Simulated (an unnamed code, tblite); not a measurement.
Cost and result up the ladder for Cu(AsH3)(SMe) (CH6AsCuS) (10 atoms). Charge 0, multiplicity 1. Geometry: PBE0-D4/def2-SVP.

```xyz
10

Cu    0.2564   -0.5461   -0.4884
As    0.9540   -2.1854    0.9554
H     2.0177   -1.8968    1.9905
H     1.5757   -3.4450    0.3979
H    -0.0273   -2.8603    1.8870
S    -0.3662    0.9273   -1.9222
C    -0.9968    2.2742   -0.8597
H    -1.8551    1.9590   -0.2471
H    -1.3374    3.0883   -1.5175
H    -0.2210    2.6846   -0.1957
```

The unnamed code on 4 threads of Arm Neoverse V1 on a shared host; xTB runs through tblite. Times are rough, summed over both states, and most runs start from the orbitals of an earlier one. PBE0-D4/def2-TZVP serves as the yardstick here, not as an exact answer. The other state is a doublet.

The xTB rows come from tblite.

Raw xTB energies of ions are shifted by several eV.

| level | functions | wall time | vertical IE (eV) | difference from PBE0-D4/def2-TZVP (eV) |
| --- | --- | --- | --- | --- |
| GFN2-xTB | 37 | - | 11.86 | 4.64 |
| GFN1-xTB | 43 | - | 12.98 | 5.76 |
| PBE-D4/def2-TZVP | 197 | 6.4 s | 7.23 | 0.01 |
| r2SCAN-D4/def2-TZVP | 197 | 14 s | 7.19 | -0.03 |
| PBE0-D4/def2-TZVP (with forces) | 197 | 15 s | 7.22 | 0.00 |
